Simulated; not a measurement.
Program: an electronic-structure code. Geometries: PBE0-D4/def2-TZVP. ΔE: electronic, gas phase. CBS: MP2 limit from def2 TZ/QZ plus the TZ coupled-cluster correction, frozen cores. This one scheme is used for every species. DFT in def2-TZVPP. One conformer a species, not always the lowest.

Reaction (ligand exchange at the Si–C bond): `CC(C)[SiH2]Cl` + `N[SiH2]N` → `N[SiH2]N[SiH2]Cl` + `CCC`

| level | ΔE (kJ/mol) |
| --- | --- |
| PBE-D4 | -70.6 |
| MP2/def2-TZVPP | -76.9 |
| HF/def2-QZVPP | -93.9 |
| MP2/def2-QZVPP | -76.7 |

Question: What does CCSD(T)/CBS give? (An estimate is asked.)

Answer: the program gave: -76.9 kJ/mol. The listed levels differ from it by 6.3, 0.0, -17.0, 0.2 kJ/mol.

Largest T1 diagnostic among the species: 0.010.

The D4 term adds +3.3 kJ/mol with B3LYP and +1.7 kJ/mol with PBE0; it sums over pairs of atoms, weighted by their polarisabilities, and B3LYP, whose exchange is more repulsive, gets the larger term. In def2-TZVPP, CCSD(T) changes the Hartree–Fock value by +15.6 kJ/mol (the triples alone add +2.0 kJ/mol) and MP2 changes it by +16.3 kJ/mol.

B3LYP here is the variant with VWN-RPA as its local correlation; programs differ in this.

CCSD(T)/CBS has its own doubt, a few kJ/mol and more with outer-core shells, so smaller differences from it don't rank the levels.

Wall-clock times of runs on species here: CCSD(T)/def2-TZVPP single point (4 runs), 3.8 s to 8.4 min each. They ran on 2 to 4 threads of various AMD EPYC and Arm Neoverse processors (where recorded), plus one NVIDIA H100 GPU for one of the runs. Some shared hosts and GPUs; development build.
